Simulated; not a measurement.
Calculated with an electronic-structure code (gas phase, PBE0-D4/def2-TZVP geometries, no zero-point term in ΔE). CCSD(T)/CBS adds triple-zeta CCSD(T) − MP2 to the extrapolated MP2 energy (def2 sets, frozen cores). This one scheme is used for every species. DFT in def2-TZVPP. B3LYP here is the variant with VWN-RPA as its local correlation; programs differ in this. Elements past krypton have def2 core potentials. For Sb outer-core shells are correlated without core-valence functions, which leaves a few kJ/mol of doubt a bond. Each species was taken in one conformer, which may not be the lowest.

Reaction (substitution at a C–N bond): `C[CH](N)[SbH2]` + H₂S → `C[CH](S)[SbH2]` + NH₃

```
             level  ΔE (kJ/mol)
            B2PLYP        -24.5
             B3LYP        -19.2
     HF/def2-TZVPP        -19.8
SCS-MP2/def2-TZVPP        -29.9
   CCSD/def2-TZVPP        -24.1
CCSD(T)/def2-TZVPP        -25.7
      HF/CBS(def2)        -20.1
     MP2/CBS(def2)        -38.0
```

(1) What does CCSD(T)/CBS give? (Best estimate.)

Largest T1 diagnostic among the species: 0.012.

Answers

(1) The calculation gave: -30.4 kJ/mol. The listed levels differ from it by 5.9, 11.2, 10.6, 0.5, 6.3, 4.7, 10.3, -7.6 kJ/mol.

In def2-TZVPP, CCSD(T) changes the Hartree–Fock value by −5.9 kJ/mol (the triples alone add −1.6 kJ/mol) and MP2 changes it by −13.4 kJ/mol. The D4 term adds −4.4 kJ/mol with B3LYP and −2.3 kJ/mol with PBE0; it sums over pairs of atoms, weighted by their polarisabilities, and B3LYP, whose exchange is more repulsive, gets the larger term.

CCSD(T)/CBS has its own doubt, a few kJ/mol and more with outer-core shells, so smaller differences from it don't rank the levels.

Wall-clock times of runs on species here (3 to 12 atoms): PBE0-D4/def2-TZVPP single point (4 runs), 0.25 to 3 s each on 2 to 4 threads; PBE0-D4/def2-TZVP vibrational analysis (2 runs), 2.9 to 7.5 s each on 2 threads; PBE0-D4/def2-TZVP relaxation (4 runs), 0.6 to 31 s each on 2 to 4 threads; CCSD(T)/def2-TZVPP single point (4 runs), 0.3 s to 4.4 min each on 2 to 4 threads. They ran on various AMD EPYC and Arm Neoverse processors (where recorded). Some hosts were shared, and the program was a development build.
